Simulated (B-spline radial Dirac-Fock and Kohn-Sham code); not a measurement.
## Elastic scattering of 1.88 keV electrons by neutral lawrencium

Model: relativistic (Dirac) partial waves in the static field of the Dirac-Fock atom with Furness-McCarthy exchange, without polarisation or absorption potentials. Program: a B-spline atomic structure program.

The run's input, task.json:

```json
{"items": [{
  "Z": 103,
  "q": 0,
  "cfg": [[1, 0, 2], [2, 0, 2], [2, 1, 6], [3, 0, 2], [3, 1, 6], [3, 2, 10], [4, 0, 2], [4, 1, 6], [4, 2, 10], [4, 3, 14], [5, 0, 2], [5, 1, 6], [5, 2, 10], [5, 3, 14], [6, 0, 2], [6, 1, 6], [7, 0, 2], [7, 1, 1]],
  "A": 266,
  "rrms": 5.9465,
  "do": "elastic",
  "energies": [[1880.0, 0]],
  "theta": [5, 10, 15, 20, 25, 30, 35, 40, 45, 50, 55, 60, 65, 70, 75, 80, 85, 90, 95, 100, 105, 110, 115, 120, 125, 130, 135, 140, 145, 150, 155, 160, 165, 170, 175]
}]}
```

Launch: `python xray2_run.py task.json out`

```
θ (°)  dσ/dΩ (Å²/sr)  Sherman function
    5           20.2             0.000
   10           3.73            -0.003
   15           1.09            -0.009
   20          0.496            -0.004
   25          0.292             0.019
   30          0.192             0.046
   35          0.133             0.058
   40         0.0934             0.036
   45         0.0656            -0.028
   50         0.0468            -0.122
   55         0.0359            -0.193
   60         0.0320            -0.166
   65         0.0326            -0.051
   70         0.0345             0.076
   75         0.0343             0.181
   80         0.0299             0.266
   85         0.0214             0.347
   90         0.0116             0.430
   95        0.00446             0.314
  100        0.00346            -0.664
  105         0.0101            -0.510
  110         0.0225            -0.287
  115         0.0363            -0.169
  120         0.0459            -0.099
  125         0.0468            -0.050
  130         0.0379            -0.010
  135         0.0224             0.032
  140        0.00717             0.076
  145       0.000894            -0.910
  150         0.0110            -0.265
  155         0.0409            -0.124
  160         0.0880            -0.075
  165          0.144            -0.047
  170          0.198            -0.028
  175          0.236            -0.013
```

The total elastic cross section is 2.75 Å², the first transport cross section 0.465 Å² and the second, weighted with (3/2) sin²θ, 0.456 Å². The mean deflection is ⟨1 − cos θ⟩ = 0.169, and 7.0 % of the collisions scatter beyond 90°.

On this grid of angles the cross section has minima near 60°, 100°, 145°, from interference among the few low partial waves with large phase shifts.

Phase shifts modulo π (rad) for κ = −1 to −5: -1.047, -0.242, 0.891, -1.031, 0.463.

Values without a named source are computed, but for edge energies of neutral atoms, which are taken from tables.
